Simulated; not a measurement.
`C[Si](C)(C)C#Cc1ccc(-c2ccc(-c3ccc(C#C[Si](C)(C)C)o3)o2)o1`. Charge 0, multiplicity 1. Geometry PBE-D4/def2-SVP; atoms count from 1.

```xyz
51

C     0.892    8.702    1.026
Si    2.639    8.140    1.478
C     3.910    8.899    0.302
C     3.044    8.597    3.267
C     2.707    6.299    1.311
C     2.746    5.067    1.198
C     2.808    3.668    1.075
C     3.843    2.752    1.246
C     3.305    1.465    0.981
C     1.966    1.665    0.662
C     0.906    0.770    0.305
C    -0.431    0.973   -0.013
C    -0.979   -0.311   -0.279
C     0.056   -1.222   -0.108
C     0.125   -2.647   -0.233
C     1.160   -3.562   -0.063
C     0.604   -4.840   -0.331
C    -0.737   -4.641   -0.650
C    -1.774   -5.524   -0.999
C    -2.676   -6.315   -1.306
Si   -4.032   -7.486   -1.764
C    -5.562   -6.465   -2.197
C    -4.379   -8.615   -0.288
C    -3.467   -8.506   -3.252
O    -1.023   -3.291   -0.587
O     1.205   -0.566    0.248
O     1.658    2.992    0.716
H     0.806    9.805    1.113
H     0.640    8.418   -0.016
H     0.140    8.243    1.698
H     3.692    8.625   -0.750
H     4.934    8.546    0.542
H     3.900   10.006    0.381
H     3.015    9.699    3.403
H     2.316    8.143    3.968
H     4.057    8.244    3.548
H     4.870    3.004    1.531
H     3.819    0.499    1.015
H    -0.938    1.943   -0.044
H    -2.006   -0.561   -0.564
H     2.189   -3.320    0.220
H     1.109   -5.811   -0.301
H    -6.405   -7.130   -2.479
H    -5.359   -5.785   -3.048
H    -5.885   -5.847   -1.334
H    -5.189   -9.335   -0.531
H    -3.476   -9.195   -0.009
H    -4.694   -8.026    0.597
H    -4.257   -9.225   -3.553
H    -2.550   -9.082   -3.014
H    -3.245   -7.853   -4.120
```

Single mean-field runs in def2-TZVP are fitted with def2-universal-jkfit.

Question: Estimate the Mulliken populations of the heavy atoms from the PBE0/def2-TZVP orbitals of the program.

Answer: 
```tsv
atom	charge (e)
C1	-0.48
Si2	0.34
C3	-0.48
C4	-0.48
C5	0.06
C6	-0.03
C7	-0.04
C8	-0.19
C9	-0.24
C10	0.20
C11	0.22
C12	-0.22
C13	-0.22
C14	0.22
C15	0.20
C16	-0.24
C17	-0.19
C18	-0.04
C19	-0.03
C20	0.06
Si21	0.34
C22	-0.48
C23	-0.48
C24	-0.48
O25	-0.21
O26	-0.22
O27	-0.21
```
Mulliken values depend strongly on the basis.

Question: And the Mayer bond orders between heavy atoms (over 0.3)?

Answer: C1–Si2 1.01 (1.89 Å); Si2–C3 1.00 (1.89 Å); Si2–C4 1.00 (1.89 Å); Si2–C5 0.97 (1.85 Å); C5–C6 2.57 (1.24 Å); C6–C7 1.31 (1.41 Å); C7–C8 1.51 (1.39 Å); C7–O27 1.06 (1.38 Å); C8–C9 1.29 (1.42 Å); C9–C10 1.48 (1.39 Å); C10–C11 1.07 (1.43 Å); C10–O27 1.16 (1.36 Å); C11–C12 1.48 (1.39 Å); C11–O26 1.11 (1.37 Å); C12–C13 1.26 (1.42 Å); C13–C14 1.48 (1.39 Å); C14–C15 1.07 (1.43 Å); C14–O26 1.11 (1.37 Å); C15–C16 1.48 (1.39 Å); C15–O25 1.16 (1.36 Å); C16–C17 1.29 (1.42 Å); C17–C18 1.51 (1.39 Å); C18–C19 1.31 (1.41 Å); C18–O25 1.06 (1.38 Å); C19–C20 2.57 (1.24 Å); C20–Si21 0.97 (1.85 Å); Si21–C22 1.01 (1.89 Å); Si21–C23 1.00 (1.89 Å); Si21–C24 1.00 (1.89 Å).
